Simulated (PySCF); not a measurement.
Correlation energy of Pu⁵⁷⁺ (plutonium, charge +57)

Starting occupation: [Kr] 4d1, 4d3/2 with m_j = +3/2. All numbers are calculated (PySCF 2.14, X2C-1e with screened-nucleus spin-orbit coupling, Gaussian nucleus, in an even-tempered Gaussian basis (16 s from 9.6 bohr⁻², ratio 2.8; 14 p from 12 bohr⁻², ratio 2.8; 9 d from 12 bohr⁻², ratio 2.8; 3 f from 44 bohr⁻², ratio 3)). Frozen: [Ar] 3d10; 9 electrons correlated; the 90 highest virtual spinors left out.

MP2 pair energies summed by pair of shells (mhartree):

```
       pair   energy  share (%)
4p3/2-4p3/2  -114.20       41.1
4p1/2-4p3/2   -71.26       25.6
4d3/2-4p3/2   -23.90        8.6
4p3/2-4s1/2   -17.37        6.3
4p1/2-4p1/2   -14.75        5.3
4d3/2-4p1/2   -11.99        4.3
4p1/2-4s1/2   -10.68        3.8
4s1/2-4s1/2    -8.31        3.0
4d3/2-4s1/2    -5.45        2.0
```

Total MP2 correlation energy: -277.91 mhartree.

At this charge the one-electron X2C treatment keeps the bare 1/r₁₂, with no two-electron picture change or Breit term. The effect here is smaller than on the frozen 1s shell.
